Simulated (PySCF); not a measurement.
Lowest triplet excitation (TDA) (eV) of eight silicon and germanium compounds: TDA-PBE beside TDA-CAM-B3LYP, computed with PySCF for isolated molecules in the bases named; differences from unrounded values. The eight are the first of their class met in an unordered collection, after screening for sound electronic states; none was chosen by its value. Each molecule has one DFT geometry for both levels.

| molecule | basis | TDA-CAM-B3LYP | TDA-PBE | difference |
|---|---|---|---|---|
| Ge(F)3(SH) (F3GeHS), SMILES [F][Ge]([F])([F])[SH] | def2-SVPD | 4.97 | 4.46 | -0.52 |
| C₄H₁₃NSi, SMILES CCN[C@H](C)[SiH3] | def2-SVPD | 5.65 | 4.68 | -0.97 |
| CH8O3Si2, SMILES C[Si](O)(O)[SiH2]O | def2-SVPD | 5.61 | 4.91 | -0.70 |
| Si(OMe)2 (C₂H₆O₂Si), SMILES CO[Si]OC (connectivity only; charge and spin as stated), neutral, multiplicity 1 | def2-SVPD | 3.20 | 3.14 | -0.06 |
| CH8GeOSi, SMILES O[CH2][GeH2][SiH3] | def2-SVPD | 5.94 | 5.10 | -0.84 |
| CH₁₀ClNSi₃, SMILES [SiH2]([SiH3])[Si@@](N)(Cl)C | def2-SVPD | 5.84 | 5.25 | -0.59 |
| C3H4ClNSi, SMILES Cl[Si@@H]1C=CN=C1 | def2-SVPD | 2.65 | 2.31 | -0.34 |
| C4H9NSi, SMILES CN=C1C[SiH2]C1 | def2-SVPD | 4.31 | 3.94 | -0.38 |

TDA-PBE lies below TDA-CAM-B3LYP in 8 and above it in 0 of the eight; the mean signed difference is -0.55 and the largest -0.97 eV.
